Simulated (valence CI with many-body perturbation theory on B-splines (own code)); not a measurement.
**E1 transitions of Lv12+**

Calculated by configuration interaction combined with many-body perturbation theory (CI+MBPT): four valence electrons over a frozen Dirac-Fock core [Rn] 5f14, radial functions for each j: 9 s, 9 p, 10 d, 8 f, 5 g, 3 h, 1 i, with the one-electron correlation potential Σ1, the two-electron term Σ2, the three-electron term Σ3, Breit, model QED; selected CI, second order for the rest, scaled by the run's own slope (own B-spline code, finite nucleus).

No measured levels were compared; by estimate terms of the open shell hold to 2 to 4 % of their energy, and close levels can change places. Core correlation moves these levels by up to 16000 cm⁻¹, and in measured spectra 5 to 20 % of such shifts remained as error; rates that hang on mixing are uncertain with them. The list stops below the first excitations out of the core. The start configuration was taken from a lighter ion of the sequence.

Lines 1 to 50 of 64 in falling wavelength, among levels below 375770 cm⁻¹, chosen from the strongest by gf and those to the six lowest levels. Wavelengths and rates use the calculated energies, so an error of 3000 cm⁻¹ moves a line at 12170 Å by 37 % and its rate by three times that or more. Electric multipoles are in the length gauge, E1 and E2 with the static RPA response of the core. Weak lines are less certain than strong ones. Lines between different terms over intervals too small for the method are left out, as are lines whose strength nearly cancels. The highest levels of a list are the least certain.

Levels are named by their leading jj configuration (3d3/2^4 stands for four electrons in 3d with j = 3/2), which in mixed levels can hold well under half, so a name can repeat and another be missing. Letters in brackets count levels of one name in rising energy.

| λ vac (Å) | Upper | Lower | A (s⁻¹) | S (a.u.) with core polarisation | S without |
| --- | --- | --- | --- | --- | --- |
| 12170 | (6d3/2 6d5/2^2 7s) J=2 [c] | (6d3/2^3 7p1/2) J=2 | 7.71e+01 | 3.43e-04 | 4.97e-04 |
| 11710 | (6d3/2^3 7p1/2) J=1 | (6d3/2 6d5/2^2 7s) J=2 [b] | 1.46e+00 | 3.47e-06 | 4.28e-06 |
| 10820 | (6d3/2^3 7p1/2) J=2 | (6d3/2 6d5/2^2 7s) J=3 [b] | 3.07e+00 | 9.60e-06 | 1.32e-05 |
| 9186 | (6d3/2 6d5/2^2 7s) J=3 [d] | (6d3/2^3 7p1/2) J=2 | 2.96e+01 | 7.92e-05 | 1.21e-04 |
| 8846 | (6d3/2^3 7p1/2) J=1 | (6d3/2 6d5/2^2 7s) J=0 | 5.86e-03 | 6.01e-09 | 8.07e-09 |
| 7321 | (6d3/2^3 7p1/2) J=2 | (6d3/2 6d5/2^2 7s) J=2 [a] | 1.40e+00 | 1.36e-06 | 1.58e-06 |
| 7094 | (6d3/2^3 7p1/2) J=2 | (6d3/2 6d5/2^2 7s) J=1 [a] | 9.33e+00 | 8.22e-06 | 1.07e-05 |
| 6893 | (6d3/2^3 7p1/2) J=1 | (6d3/2 6d5/2^2 7s) J=1 [b] | 1.93e+02 | 9.37e-05 | 1.36e-04 |
| 5756 | (6d3/2^3 7p1/2) J=2 | (6d3/2 6d5/2^2 7s) J=3 [a] | 9.94e+00 | 4.68e-06 | 6.21e-06 |
| 4104 | (6d3/2^3 7p1/2) J=1 | (6d3/2 6d5/2^2 7s) J=2 [a] | 6.51e+02 | 6.66e-05 | 9.10e-05 |
| 4031 | (6d3/2^3 7p1/2) J=1 | (6d3/2 6d5/2^2 7s) J=1 [a] | 1.32e+02 | 1.28e-05 | 1.87e-05 |
| 2509 | (6d3/2^3 7p1/2) J=2 | (6d3/2^2 6d5/2 7s) J=2 [c] | 4.22e+04 | 1.64e-03 | 2.36e-03 |
| 1978 | (6d3/2^3 7p1/2) J=1 | (6d3/2^2 6d5/2 7s) J=2 [c] | 1.43e+04 | 1.63e-04 | 2.54e-04 |
| 1922 | (6d3/2^3 7p1/2) J=2 | (6d3/2^2 6d5/2 7s) J=3 [c] | 2.17e+03 | 3.80e-05 | 5.68e-05 |
| 1522 | (6d3/2^3 7p1/2) J=2 | (6d3/2^2 6d5/2 7s) J=1 [b] | 2.14e+06 | 1.86e-02 | 2.61e-02 |
| 1488 | (6d3/2^3 7p1/2) J=2 | (6d3/2^2 6d5/2 7s) J=3 [b] | 2.01e+05 | 1.63e-03 | 2.38e-03 |
| 1380 | (6d3/2^3 7p1/2) J=2 | (6d3/2^2 6d5/2 7s) J=2 [b] | 4.01e+06 | 2.60e-02 | 3.63e-02 |
| 1368 | (6d3/2^3 7p1/2) J=1 | (6d3/2^2 6d5/2 7s) J=0 | 6.55e+05 | 2.48e-03 | 3.64e-03 |
| 1309 | (6d3/2^3 7p1/2) J=1 | (6d3/2^2 6d5/2 7s) J=1 [b] | 1.71e+04 | 5.67e-05 | 6.01e-05 |
| 1240 | (6d3/2^3 7p1/2) J=2 | (6d3/2^2 6d5/2 7s) J=1 [a] | 6.94e+05 | 3.27e-03 | 4.60e-03 |
| 1202 | (6d3/2^3 7p1/2) J=1 | (6d3/2^2 6d5/2 7s) J=2 [b] | 1.28e+07 | 3.28e-02 | 4.58e-02 |
| 1160 | (6d3/2^3 7p1/2) J=2 | (6d3/2^2 6d5/2 7s) J=2 [a] | 3.20e+06 | 1.23e-02 | 1.72e-02 |
| 1130 | (6d3/2^3 7p1/2) J=2 | (6d3/2^2 6d5/2 7s) J=3 [a] | 6.94e+04 | 2.47e-04 | 3.66e-04 |
| 1101 | (6d3/2^3 7p1/2) J=1 | (6d5/2^4) J=0 | 9.76e+00 | 1.93e-08 | 7.87e-08 |
| 1095 | (6d3/2^3 7p1/2) J=1 | (6d3/2^2 6d5/2 7s) J=1 [a] | 4.46e+03 | 8.67e-06 | 1.44e-05 |
| 1032 | (6d3/2^3 7p1/2) J=1 | (6d3/2^2 6d5/2 7s) J=2 [a] | 6.49e+06 | 1.05e-02 | 1.48e-02 |
| 921.9 | (6d3/2^3 7p1/2) J=2 | (6d5/2^4) J=2 | 2.30e+03 | 4.45e-06 | 6.28e-06 |
| 839.1 | (6d3/2^3 7p1/2) J=1 | (6d5/2^4) J=2 | 1.52e+04 | 1.33e-05 | 1.90e-05 |
| 751.4 | (6d3/2^3 7p1/2) J=2 | (6d3/2^3 7s) J=2 | 1.06e+09 | 1.11e+00 | 1.57e+00 |
| 715.4 | (6d3/2^3 7p1/2) J=2 | (6d3/2^3 7s) J=1 | 1.46e+09 | 1.32e+00 | 1.88e+00 |
| 695.4 | (6d3/2^3 7p1/2) J=1 | (6d3/2^3 7s) J=2 | 2.42e+09 | 1.21e+00 | 1.71e+00 |
| 664.5 | (6d3/2^3 7p1/2) J=1 | (6d3/2^3 7s) J=1 | 4.70e+08 | 2.04e-01 | 2.88e-01 |
| 662.7 | (6d3/2^3 7p1/2) J=2 | (6d3/2 6d5/2^3) J=2 [b] | 2.86e+06 | 2.06e-03 | 2.96e-03 |
| 641.2 | (6d3/2^3 7p1/2) J=2 | (6d3/2 6d5/2^3) J=3 [c] | 1.40e+01 | 9.11e-09 | 4.56e-08 |
| 637.2 | (6d3/2^3 7p1/2) J=2 | (6d3/2 6d5/2^3) J=1 [b] | 1.54e+06 | 9.84e-04 | 1.39e-03 |
| 618.8 | (6d3/2^3 7p1/2) J=1 | (6d3/2 6d5/2^3) J=2 [b] | 7.41e+06 | 2.60e-03 | 3.68e-03 |
| 596.5 | (6d3/2^3 7p1/2) J=1 | (6d3/2 6d5/2^3) J=1 [b] | 5.96e+05 | 1.87e-04 | 2.71e-04 |
| 585.1 | (6d3/2^3 7p1/2) J=1 | (6d3/2 6d5/2^3) J=0 | 1.37e+05 | 4.08e-05 | 5.08e-05 |
| 585.1 | (6d3/2^3 7p1/2) J=2 | (6d3/2 6d5/2^3) J=3 [b] | 6.25e+02 | 3.09e-07 | 5.83e-07 |
| 574.2 | (6d3/2^3 7p1/2) J=2 | (6d3/2 6d5/2^3) J=2 [a] | 4.82e+05 | 2.25e-04 | 3.12e-04 |
| 545.7 | (6d3/2^3 7p1/2) J=2 | (6d3/2 6d5/2^3) J=1 [a] | 4.40e+06 | 1.77e-03 | 2.53e-03 |
| 540.9 | (6d3/2^3 7p1/2) J=1 | (6d3/2 6d5/2^3) J=2 [a] | 1.94e+05 | 4.55e-05 | 7.35e-05 |
| 530.5 | (6d3/2^3 7p1/2) J=2 | (6d3/2 6d5/2^3) J=3 [a] | 9.02e+02 | 3.32e-07 | 6.16e-07 |
| 515.5 | (6d3/2^3 7p1/2) J=1 | (6d3/2 6d5/2^3) J=1 [a] | 1.42e+06 | 2.88e-04 | 4.04e-04 |
| 502.6 | (6d3/2^3 7p1/2) J=1 | (6d3/2^2 6d5/2^2) J=0 [b] | 2.47e+05 | 4.63e-05 | 4.73e-05 |
| 493.1 | (6d3/2^3 7p1/2) J=2 | (6d3/2^2 6d5/2^2) J=2 [d] | 1.02e+07 | 3.02e-03 | 4.45e-03 |
| 468.4 | (6d3/2^3 7p1/2) J=1 | (6d3/2^2 6d5/2^2) J=2 [d] | 4.18e+07 | 6.36e-03 | 8.89e-03 |
| 454.4 | (6d3/2^3 7p1/2) J=2 | (6d3/2^2 6d5/2^2) J=2 [c] | 3.97e+07 | 9.20e-03 | 1.27e-02 |
| 433.3 | (6d3/2^3 7p1/2) J=1 | (6d3/2^2 6d5/2^2) J=2 [c] | 1.31e+07 | 1.57e-03 | 2.51e-03 |
| 426.8 | (6d3/2^3 7p1/2) J=2 | (6d3/2^2 6d5/2^2) J=2 [b] | 5.01e+07 | 9.60e-03 | 1.39e-02 |

Timing: the run behind this took 5.8 min of wall time on one thread of Intel Xeon at 2.3 GHz. The host was shared with other jobs, which can slow a run.
